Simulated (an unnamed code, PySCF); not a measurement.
Breaking the O5–H6 bond in H5InO (SMILES O.[InH3]) (multiplicity 1 held, fragments rigid). Energies count from the point at 0.965 Å.
Geometry at that point (charge 0, multiplicity 1):
```xyz
7

In    -0.361     0.173    -0.054
H     -0.821     0.512     1.579
H      0.369     1.417    -1.029
H     -0.946    -1.265    -0.843
O      1.836    -0.874     0.376
H      2.538    -0.386    -0.071
H      1.859    -1.772     0.026
```

R- and RO- levels are restricted; in cc, def2 and unpolarised 6-31G sets they are followed outwards from rest. U- levels take the lowest unrestricted solution at each point, which mixes spins at long bonds. Active spaces are followed from a long bond inwards. Curves can end on different states.

Frozen-core correlation. Filled d and f shells under p-block atoms count as core. Rows in 3-21G, LANL2DZ carry no dispersion term and start afresh at each structure; the Pople sets are all-electron and without relativity. LANL2DZ brings its own core potentials from Na on.

Programs: unnamed code (Gaussian basis) for Hartree–Fock, density functionals and correlated methods; PySCF for 3-21G rows, LANL2DZ rows. Values without a source in brackets are computed. In def2 rows elements past Kr take small-core potentials, without spin–orbit coupling.

| level | energy at R = 3.087 Å (kcal/mol) |
|---|---|
| R-HF/3-21G | 224.17 |
| U-B3LYP/LANL2DZ | 116.48 |
| R-MP2/def2-TZVPP | 147.57 |
| U-SCS-MP2/def2-TZVPP | ? |
| R-CCSD/def2-TZVPP | 142.71 |
| R-CCSD(T)/def2-TZVPP | 108.34 |
| CASSCF(4,3)/def2-TZVPP | 107.48 |
| FIC-NEVPT4(SD) on CASSCF(4,3)/def2-TZVPP | 125.98 |
| FIC-MRCISD+Q on CASSCF(4,3)/def2-TZVPP | 125.10 |

At this long bond restricted coupled cluster breaks down: R-CCSD ends too high and R-CCSD(T), whose triples correction overshoots, too low, so both values show a failure of the method and not the true energy of the stretched bond.

### Question
Complete the blanks.

### Answer

- U-SCS-MP2/def2-TZVPP, energy at R = 3.087 Å (kcal/mol): 129.15

Doubts at one or more of the structures used: a restricted determinant that unrestricted orbitals would lower (R-HF/3-21G, R-MP2/def2-TZVPP, R-CCSD/def2-TZVPP, R-CCSD(T)/def2-TZVPP); a spin-contaminated determinant (U-B3LYP/LANL2DZ, U-SCS-MP2/def2-TZVPP); other coupled-cluster roots lie near (R-CCSD/def2-TZVPP, R-CCSD(T)/def2-TZVPP); T1 above 0.05 (R-CCSD/def2-TZVPP, R-CCSD(T)/def2-TZVPP); active orbitals that take no part (CASSCF(4,3)/def2-TZVPP, FIC-NEVPT4(SD) on CASSCF(4,3)/def2-TZVPP, FIC-MRCISD+Q on CASSCF(4,3)/def2-TZVPP).

The unnamed code is an electronic-structure program.
